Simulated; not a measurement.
**Energy profile**

The step: BH₂O₂F ([OH][B]([OH])[F]) + CH₄ → CH₅BO₂ ([CH3][B]([OH])[OH]) + HF; bonds formed: B1–C6, F2–H5; bonds broken: B1–F2, H5–C6 (atoms numbered as in the saddle structure below).

```
11
angstrom
B -0.3210 0.0755 -0.4804
F 1.0531 -0.5888 -1.2644
O -0.4014 1.3990 -0.8442
O -1.3988 -0.7508 -0.6471
H 0.9536 -0.5793 -0.0926
C 0.4084 -0.2356 1.1068
H 0.4458 1.8403 -0.9161
H -1.9717 -0.4408 -1.3522
H -0.5390 0.0730 1.5517
H 0.5908 -1.2449 1.4857
H 1.1801 0.4524 1.4528
```

Electronic energies by CCSD(T) at an estimated basis limit (MP2 extrapolated from triple and quadruple zeta, plus CCSD(T) − MP2 in triple zeta), on PBE0-D4/def2-TZVP structures; CH₆BFO₂, singlet; no counterpoise correction. Basis: def2-TZVPP and def2-QZVPP; cores frozen in the correlated methods. Extrapolation: Hartree–Fock as exp(−7.88 √X), correlation as X^−2.97.

(1) Give the profile in kcal/mol, counted from the separated reactants. (To be estimated.)

T1 diagnostic: at most 0.013. The end structure is not quite a true minimum (one mode of 30i cm⁻¹).

## Answers

(1) The calculation gives:
```tsv
point	kcal/mol
separated: BH₂O₂F (linked as [OH][B]([OH])[F]; B1, F2, O3, O4, H7, H8; singlet) + CH₄ (H5, C6, H9, H10, H11; singlet)	0.00
start structure	-1.20
saddle	68.88
end structure	23.52
separated: CH₅BO₂ (linked as [CH3][B]([OH])[OH]; B1, O3, O4, C6, H7, H8, H9, H10, H11; singlet) + HF (F2, H5; singlet)	32.39
```

For scale, one of the runs: CCSD(T)/def2-TZVPP, 239 basis functions (an equivalent command: `dft run in.yaml --threads 4`). Time: 2.2 min of wall clock on 4 CPU threads; the host was shared. Peak host memory: 5 GiB.
